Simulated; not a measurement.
All-electron atom: Ts in [Rn] 5f14 6d10 7s2 7p5 (a chosen configuration; the ground configuration is not known). Method: Dirac Kohn-Sham, exchange-only PBE, spin-unpolarised, spherical densities, point nucleus; open shells fill j = l - 1/2 first; computed with a radial shooting solver on a logarithmic mesh with Libxc functionals.

X-ray form factor f0, the Fourier transform of the density (f0(0) = 117):

sin(theta)/lambda (1/angstrom),f0 (electrons)
0.05,115.248
0.1,110.915
0.15,105.517
0.2,99.927
0.25,94.500
0.3,89.378
0.4,80.207
0.5,72.416
0.6,65.785
0.8,55.177
1,47.220
1.25,39.956
1.5,34.658
2,26.874

Time and hardware: the calculation behind this took 0.26 s (wall time) on one thread (processor not recorded).
